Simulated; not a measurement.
Reactions of C2H6F2OSi (`FCOC(F)[SiH3]`).

Computed with an electronic-structure code on PBE0-D4/def2-TZVP structures; ΔE is electronic, products minus reactants. CCSD(T)/CBS adds triple-zeta CCSD(T) − MP2 to the extrapolated MP2 energy (def2 sets, frozen cores). This one scheme is used for every species. For Se outer-core shells are correlated without core-valence functions, which leaves a few kJ/mol of doubt a bond. Scalar relativity is left out up to krypton. Each species was taken in one conformer, which may not be the lowest.

Question: Order these by ΔE at CCSD(T)/CBS, lowest first. (Estimate.)
A. `FCOC(F)[SiH3]` + H₂O → `OC(F)[SiH3]` + `OCF`
B. `FCOC(F)[SiH3]` → `FCO[SiH3]` + `[CH]F`
C. `FCOC(F)[SiH3]` + `O[Si](O)(F)Cl` → `O[Si](F)(Cl)O[SiH3]` + `FCOCF`
D. `FCOC(F)[SiH3]` → `C[SiH2]OC(F)F`
E. `FCOC(F)[SiH3]` + `NB[SeH]` → `NB[Se][SiH3]` + `FCOCF`
F. `FCOC(F)[SiH3]` → `C[Si](F)(F)CO`
G. `FCOC(F)[SiH3]` → `FCOCF` + `[SiH2]`
H. `FCOC(F)[SiH3]` + `BO` → `BO[SiH3]` + `FCOCF`

Answer: F (-5.17 eV), D (-2.39 eV), C (-1.37 eV), H (-1.14 eV), E (-0.92 eV), A (+0.11 eV), G (+2.14 eV), B (+2.57 eV).

Largest T1 diagnostic: 0.018, for `[CH]F`.

Wall times of runs on species here: PBE0-D4/def2-TZVP vibrational analysis (11 runs), 0.8 s to 2.4 min each. They ran on 2 to 4 threads of Arm Neoverse V1 or Arm Neoverse V2 (where recorded). Some shared hosts; development build.
